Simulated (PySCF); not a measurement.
## Broadened absorption spectrum of C3H12GeSi

Compound: C₃H₁₂GeSi.
InChI=1S/C3H12GeSi/c1-3-4(2)5/h4H,3H2,1-2,5H3/t4-/m0/s1

Method used: TDDFT CAM-B3LYP/def2-SVPD, vertical, gas phase, core orbitals frozen in the response in PySCF. The structure is a single PBE0-D3(BJ)/def2-SVP conformer in the gas phase; no vibrational or solvent corrections. The CAM-B3LYP/def2-SVPD calculation is non-relativistic and has no spin–orbit coupling, an omission that weighs most on germanium. Torsions of this conformer, `[CH3:1][CH2:2][Ge@H:3]([CH3:4])[SiH3:5]`: C1–C2–Ge3–C4 63°.

Computed states:

```
state  E (eV)       f
   S1    7.08   0.018
   S2    7.14   0.048
   S3    7.37   0.029
   S4    7.59   0.037
   S5    7.66   0.375
   S6    7.88   0.082
   S7    7.97   0.019
   S8    8.18   0.153
   S9    8.20  0.0017
  S10    8.32   0.087
```

Each state is given a Gaussian of 0.4 eV full width at half maximum, with ε(max) = 2.175×10⁸ f / Δν̃ (Δν̃ the width in cm⁻¹). The cross-section is σ = 3.8235×10⁻²¹ ε cm², given in Mb (10⁻¹⁸ cm²). The width is an assumption, not a result. The curve ends short of the highest state used, and states not computed would add to its high-energy end.

Problem. What does the envelope look like, and where are its maxima?

Solution. 
(λ (nm), σ (Mb)): (160.6, 114.58), (161.6, 117.70), (162.7, 113.50), (163.7, 103.37), (164.8, 87.65), (165.9, 70.34), (166.9, 55.75), (168.0, 42.75), (169.0, 34.25), (170.1, 28.25), (171.2, 24.83), (172.2, 23.01), (173.3, 21.52), (174.3, 20.07), (175.4, 18.04), (176.4, 15.77), (177.5, 12.98), (178.6, 10.13), (179.6, 7.73), (180.7, 5.45), (181.7, 3.80), (182.8, 2.43), (183.9, 1.48), (184.9, 0.90), (186.0, 0.50), (187.0, 0.28), (188.1, 0.14), (189.1, 0.08), (190.2, 0.04), (191.3, 0.02)

Maxima: 162 nm (7.67 eV), ε about 31000, made up of S5 (82%) (ε in L mol⁻¹ cm⁻¹; maxima over ε = 5, shares over 10%).

Problem. Coming from long wavelengths, where does ε first pass 100 L mol⁻¹ cm⁻¹?

Solution. At about 186 nm (6.65 eV), 0.43 eV below S1.

Problem. What would ε be at 7.67 eV, the highest of these maxima, with half the width (0.2 eV)?

Solution. About 53800 L mol⁻¹ cm⁻¹ against 30800, a factor of about 1.7; a lone state at its own centre would give exactly 2.

The vertical ionisation energy (ΔSCF) is 9.56 eV, 1.24 eV above S10.

The TDDFT CAM-B3LYP/def2-SVPD run behind this (17 atoms in its input) took 1.9 min on one thread (processor not recorded).
